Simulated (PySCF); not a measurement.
Inner-shell spinors of the heavy atoms in SMILES C(=C=C)Br, C3H3Br

Geometry (Å), atoms numbered from 1 in this order:
```xyz
7

C    -1.360    0.008    0.206
C    -0.064   -0.077    0.054
C     1.229   -0.168   -0.098
Br    2.230    1.076   -1.108
H    -2.045   -0.478   -0.498
H    -1.799    0.567    1.039
H     1.833   -0.964    0.344
```

Calculated values (PySCF integrals, density fitting): core levels, PBE0/pcJ-2 (dyall-v3z on Br), no solvent, finite nuclei, PBE0-D3(BJ)/def2-SVP geometry.

Spinor energies are not binding energies: they lack relaxation and carry the functional's self-interaction error, while the splittings of deep shells compare well with spectra.

Problem. List the spinor energies −ε of Br4 between 25 eV and 9 keV with their spin–orbit splittings (2c X2C, spin–orbit coupling included (SNSO)).

Solution. 
| shell | −ε (eV) | splitting (eV) |
| --- | --- | --- |
| 2s | 1754.2 |  |
| 2p1/2 | 1577.9 | 47.41 |
| 2p3/2 | 1530.5 |  |
| 3s | 247.21 |  |
| 3p1/2 | 185.50 | 6.95 |
| 3p3/2 | 178.55 |  |
| 3d3/2 | 71.58 | 1.09 |
| 3d5/2 | 70.48 |  |

Problem. What binding energies does ΔSCF with one localised hole give?

Solution. 
```json
{"atom": "Br4", "line": "3d5/2", "binding energy (eV)": "75.84", "−ε less binding energy (eV)": "-5.36", "partner line (eV)": "3d3/2 76.94"}
```

−ε falls short of the binding energy where the functional's self-interaction lifts the orbital by more than relaxation lowers the ion. The partner line adds the orbital splitting. Absolute values are off by a few eV, shifts between compounds are better.

Timing: the PySCF run behind this (7 atoms in its input) took 2 min on one thread of Arm Neoverse V1, with a peak memory of 1.5 GiB. The host was shared with other jobs, which can slow a run.
